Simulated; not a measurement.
Results of a calculation; reference values are marked as such.
Species: Tm. Configuration: [Kr] 4d10 4f13 5s1.75 5p6 6s2 6p0.25 (fractional occupations, a model configuration).

Code: a radial shooting solver on a logarithmic mesh with Libxc functionals. Model: Dirac Kohn-Sham, B86b exchange with PBE correlation, spin-unpolarised, spherical densities, finite nucleus; open shells are shared between the two j in proportion to 2j + 1; Fermi nuclear charge, rms radius 5.2256 fm.

Energy parts (eV):
total: -369566.42
kinetic: 409118.63
electron-nucleus: -915840.35
Hartree: 144989.81
exchange-correlation: -7834.50

Orbitals (lengths in bohr, moments of r in powers of bohr):
| orbital | occ. | eigenvalue (eV) | <r^4> | small-component weight |
|---|---|---|---|---|
| 1s1/2 | 2 | -59210.25 | 8.081e-07 | 6.68e-02 |
| 2s1/2 | 2 | -9985.616 | 0.0001243 | 1.50e-02 |
| 2p1/2 | 2 | -9519.014 | 0.00007587 | 1.50e-02 |
| 2p3/2 | 4 | -8538.665 | 0.0001046 | 1.38e-02 |
| 3s1/2 | 2 | -2245.491 | 0.004692 | 4.84e-03 |
| 3p1/2 | 2 | -2039.900 | 0.004198 | 4.78e-03 |
| 3p3/2 | 4 | -1832.883 | 0.005333 | 4.42e-03 |
| 3d3/2 | 4 | -1481.770 | 0.003726 | 4.31e-03 |
| 3d5/2 | 6 | -1436.529 | 0.004010 | 4.20e-03 |
| 4s1/2 | 2 | -443.7985 | 0.1143 | 1.56e-03 |
| 4p1/2 | 2 | -361.0728 | 0.1279 | 1.48e-03 |
| 4p3/2 | 4 | -314.3832 | 0.1631 | 1.34e-03 |
| 4d3/2 | 4 | -178.2170 | 0.2257 | 1.15e-03 |
| 4d5/2 | 6 | -169.7252 | 0.2445 | 1.12e-03 |
| 5s1/2 | 1.75 | -55.0235 | 4.347 | 3.13e-04 |
| 5p1/2 | 2 | -32.6416 | 7.631 | 2.44e-04 |
| 5p3/2 | 4 | -26.8623 | 10.61 | 2.10e-04 |
| 4f5/2 | 5.57143 | -5.5520 | 2.750 | 6.75e-04 |
| 6s1/2 | 2 | -4.4137 | 453.3 | 3.05e-05 |
| 4f7/2 | 7.42857 | -4.3509 | 3.411 | 6.56e-04 |
| 5d3/2 | 0 | -1.7098 | 387.8 | 5.47e-05 |
| 6p1/2 | 0.0833333 | -1.6149 | 1800 | 1.53e-05 |
| 5d5/2 | 0 | -1.4696 | 498.5 | 4.89e-05 |
| 6p3/2 | 0.166667 | -1.3349 | 2505 | 1.32e-05 |

The highest occupied level is 6p3/2 at -1.335 eV. The configuration is held as typed, so some empty levels lie below it. Summed over all electrons, <r^2> = 79.12 bohr^2, which gives a Langevin (diamagnetic) susceptibility term of -62.7 x 10^-6 cm^3/mol. The density falls to 0.001 e/bohr^3 at r = 5.15 bohr. The electron density at the nucleus is 9.499e+05 e/bohr^3.

Time and hardware: the run behind this took 0.29 s of wall time on one thread of Arm Neoverse N1. The host was shared with other jobs.
